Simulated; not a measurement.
Ca3+, configuration [Ne] 3s2 3p5. Calculated with a radial shooting solver on a logarithmic mesh with Libxc functionals: Dirac Kohn-Sham, PBE, spin-unpolarised, spherical densities, point nucleus; open shells fill j = l - 1/2 first.

X-ray form factor f0, the Fourier transform of the density (f0(0) = 17):

sin(theta)/lambda (1/angstrom),f0 (electrons)
0.05,16.773
0.1,16.127
0.15,15.160
0.2,14.002
0.25,12.785
0.3,11.615
0.4,9.663
0.5,8.310
0.6,7.412
0.8,6.215
1,5.189
1.25,3.992
1.5,3.031
2,1.912

The run behind this needed 0.09 s (wall time) on one thread of Arm Neoverse N1. The host was shared with other jobs, which can slow a run.
